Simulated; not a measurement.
Reactions of CH6NOSbSi (`C=[N][SbH][SiH2]O`).

Calculated with an electronic-structure code (gas phase, PBE0-D4/def2-TZVP geometries, no zero-point term in ΔE). CCSD(T)/CBS adds triple-zeta CCSD(T) − MP2 to the extrapolated MP2 energy (def2 sets, frozen cores). This one scheme is used for every species. DFT in def2-TZVPP. Elements past krypton have def2 core potentials. For As, Sb outer-core shells are correlated without core-valence functions, which leaves a few kJ/mol of doubt a bond. Scalar relativity is left out up to krypton. One conformer a species, not always the lowest.

```tsv
reaction	ωB97M-V (kJ/mol)	CCSD(T)/CBS(def2) (kJ/mol)
`C=[N][SbH][SiH2]O` + `C[SiH](N)O` → `C[SiH](O)N[SiH2]O` + `C=[N][SbH2]`	-66	-59
`C=[N][SbH][SiH2]O` + `[NH2][ZnH]` → `O[SiH2][NH][ZnH]` + `C=[N][SbH2]`	-75	-70
`C=[N][SbH][SiH2]O` + `SS` → `O[SiH2]SS` + `C=[N][SbH2]`	-54	-49
`C=[N][SbH][SiH2]O` + `S[SiH2]Cl` → `O[SiH2]S[SiH2]Cl` + `C=[N][SbH2]`	-62	-56
`C=[N][SbH][SiH2]O` + `OC=S` → `O[SiH2]OC=S` + `C=[N][SbH2]`	-86	-82
`C=[N][SbH][SiH2]O` + `[AsH3]` → `O[SiH2][AsH2]` + `C=[N][SbH2]`	-8	-5
```

Largest T1 diagnostic: 0.018, for `OC=S`.

Wall times of runs on species here: PBE0-D4/def2-TZVP vibrational analysis (10 runs), 4.7 s to 2.5 min each. They ran on 2 to 4 threads of various AMD EPYC, Arm Neoverse and Intel Xeon processors (where recorded). Some shared hosts; development build.
